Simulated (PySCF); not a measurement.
HBeF, singlet, geometry from GFN2-xTB (such geometries of metal compounds can be far from the true shape), with bond 2-1 at 1.4 times its length. Base run: PySCF with CASSCF(2,3)/def2-SVP.

Here is a job for PySCF.
```python
from pyscf import gto, scf, mcscf
import numpy

mol = gto.Mole()
mol.atom = '''
    Be   -0.00000000   -0.00000000   -0.79291230
    H     0.00000000    0.00000000   -2.56066125
    F     0.00000000    0.00000000    0.58080437
'''
mol.basis = 'def2-svp'
mol.verbose = 4
mol.build()

mf = scf.RHF(mol)
mf.kernel()
mc = mcscf.CASSCF(mf, 3, 2)
mc.fix_spin_(ss=0.0)
mc.kernel()
occ = numpy.linalg.eigvalsh(mc.fcisolver.make_rdm1(mc.ci, mc.ncas, mc.nelecas))[::-1]
ss = mc.fcisolver.spin_square(mc.ci, mc.ncas, mc.nelecas)[0]
print('natural occupations', occ.round(4), ' <S^2>', round(ss, 4))
```

The base run was repeated with changes; each row names its change, and settings that it needs were set with it.

| change | ΔE vs base (kcal/mol) | natural occupations | <S^2> of the state |
|---|---|---|---|
| base | 0.000 | 1.95 0.05 0.00 | 0.00 |
| solver = newton | 0.000 | 1.95 0.05 0.00 | 0.00 |
| orbitals = fixed (CASCI); correction = SC-NEVPT2 | ___ | 1.99 0.01 0.00 | 0.00 |
| state_average = 2 states | ___ | - | - |
| start = MP2 natural orbitals | 4.44 | 1.99 0.01 0.00 | 0.00 |
| active space = 6 electrons, 6 orbitals | -28.09 | 1.98 1.98 1.95 0.05 0.02 0.02 | 0.00 |
| active space = 8 electrons, 9 orbitals | -60.80 | 1.98 1.98 1.98 1.94 0.05 0.02 0.02 0.02 0.01 | 0.00 |
| correction = SC-NEVPT2 | ___ | 1.95 0.05 0.00 | 0.00 |
| active space = 2 electrons, 2 orbitals | 1.39 | 1.95 0.05 | 0.00 |
| fix_spin_ = off | 0.000 | 1.95 0.05 0.00 | 0.00 |
| conv_tol = 1e-5 | 0.001 | 1.95 0.05 0.00 | 0.00 |

Problem. Complete the blanks.

Solution. 
- orbitals = fixed (CASCI); correction = SC-NEVPT2, ΔE vs base (kcal/mol): -128.1
- state_average = 2 states, ΔE vs base (kcal/mol): 2.14
- correction = SC-NEVPT2, ΔE vs base (kcal/mol): -130.6

Active orbitals are taken around the Fermi level unless the row says otherwise; CASSCF can end in different local minima, and two programs can end on different orbitals. State-averaged rows give the lowest state.
